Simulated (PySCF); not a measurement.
Geometry (Å), atoms numbered from 1 in this order:
```xyz
13

Ga    0.631    0.880   -1.594
Se    0.452    0.655    0.907
C     0.940   -1.227    0.899
C    -1.476    0.447    0.768
H     0.497   -1.685    0.005
H     0.589   -1.693    1.827
H     2.036   -1.270    0.844
H    -1.683   -0.239   -0.064
H    -1.871    0.073    1.721
H    -1.881    1.442    0.543
F     2.338    0.926   -1.984
F    -0.359    2.297   -1.897
F    -0.181   -0.657   -1.953
```

Geometry: PBE0-D3(BJ)/def2-SVP; GIAO absolute shieldings from PySCF 2.14, gas phase, non-relativistic, averaged over equivalent atoms.

At PBE/pcSseg-1 (pcSseg-2 on Ga) (219 basis functions, 40 s wall time on 1 thread of an Arm Neoverse V2, shared host):
| atoms | σ (ppm) |
| --- | --- |
| Ga1 | 1552.3 |
| Se2 | 1703.5 |
| C3/C4 | 160.3 |
| H5/H6/H7/H8/H9/H10 | 28.77 |
| F11/F12/F13 | 350.7 |

What do these become at B3LYP/pcSseg-1 (pcSseg-2 on Ga)?

Answers


```csv
atoms,σ at B3LYP/pcSseg-1 (pcSseg-2 on Ga),change
Ga1,1603.0,+50.7
Se2,1735.6,+32.1
C3/C4,159.9,-0.4
H5/H6/H7/H8/H9/H10,28.94,+0.17
F11/F12/F13,371.1,+20.4
```

The largest change is at Ga1 (Ga bonded to 3 F, Se). Cost: 219 basis functions, 33 s wall time on 1 thread of an Arm Neoverse V2, shared host.

Relativistic effects, spin–orbit coupling among them, are left out; they matter for Ga, Se and for the light atoms bonded to it. The averaged F atoms aren't alike in the static structure (σ from 342 to 366 ppm); the average presumes fast exchange among these sites.
